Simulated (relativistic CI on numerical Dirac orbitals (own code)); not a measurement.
**Crystal-field levels of Cf3+, 5f9**

Calculated by Dirac-Coulomb-Breit CI, separate exchange-only KLI orbitals for each configuration, QED by a radiative potential, valence Slater integrals scaled by 0.75, one configuration in a parametric crystal field (own radial code).

Field parameters in Wybourne normalisation; cubic f-shell fields have B⁴₄ = √(5/14) B⁴₀ and B⁶₄ = −√(7/2) B⁶₀. The field is a parameter set, without covalency.

S and J are read from ⟨S²⟩ = S(S + 1) and ⟨J²⟩ = J(J + 1) of each level; they are not fictitious spins.

D3d, B20 = -3380, B40 = -2470, B43 = -2050, B60 = 900, B63 = -940, B66 = -510 cm⁻¹, the lowest 16 levels:

```csv
E (cm⁻¹),Degeneracy,Irrep,S,J
0.0,2,Γ4,2.18,7.47
69.7,2,Γ5+Γ6,2.17,7.48
191,2,Γ4,2.17,7.48
444,2,Γ4,2.16,7.48
594,2,Γ5+Γ6,2.16,7.49
786,2,Γ4,2.16,7.49
1159,2,Γ4,2.17,7.49
2006,2,Γ5+Γ6,2.15,7.49
6618,2,Γ4,1.85,4.86
6749,2,Γ4,1.83,4.78
6754,2,Γ5+Γ6,1.81,4.73
6958,2,Γ5+Γ6,1.88,4.97
7203,2,Γ4,1.96,5.25
7502,2,Γ4,1.96,5.19
7621,2,Γ5+Γ6,2.08,5.59
7701,2,Γ4,2.08,5.57
```

Principal g values of the ground doublet: 1.33, 9.85, 9.85.

Oh, B40 = 4710, B60 = 1490 cm⁻¹, the lowest 10 levels:

```json
{"E (cm⁻¹)": "0.0", "Degeneracy": "2", "Irrep": "Γ6", "S": "2.16", "J": "7.48"}
{"E (cm⁻¹)": "107", "Degeneracy": "4", "Irrep": "Γ8", "S": "2.16", "J": "7.49"}
{"E (cm⁻¹)": "418", "Degeneracy": "2", "Irrep": "Γ7", "S": "2.19", "J": "7.48"}
{"E (cm⁻¹)": "923", "Degeneracy": "4", "Irrep": "Γ8", "S": "2.15", "J": "7.47"}
{"E (cm⁻¹)": "1091", "Degeneracy": "4", "Irrep": "Γ8", "S": "2.16", "J": "7.45"}
{"E (cm⁻¹)": "6499", "Degeneracy": "4", "Irrep": "Γ8", "S": "1.84", "J": "4.84"}
{"E (cm⁻¹)": "6971", "Degeneracy": "2", "Irrep": "Γ6", "S": "1.89", "J": "5.00"}
{"E (cm⁻¹)": "7372", "Degeneracy": "4", "Irrep": "Γ8", "S": "1.99", "J": "5.30"}
{"E (cm⁻¹)": "7431", "Degeneracy": "4", "Irrep": "Γ8", "S": "1.94", "J": "5.23"}
{"E (cm⁻¹)": "7459", "Degeneracy": "2", "Irrep": "Γ6", "S": "1.90", "J": "5.09"}
```

Principal g values of the ground doublet: 6.35, 6.35, 6.35.

The next free-ion level lies 6556 cm⁻¹ above the lowest; the field splits the ground level into components whose J stays near 15/2 as long as their spread is small against that gap.

Levels of this model without a field, named by their leading LS term (the scale mimics covalency, so terms lie below those of the real free ion): 6H°_15/2 0, 4F°_9/2 6556, 6F°_11/2 6939, 6H°_13/2 8125, 4D°_3/2 11831, 6F°_11/2 11833, 6H°_9/2 13055, 6F°_7/2 13592 cm⁻¹.
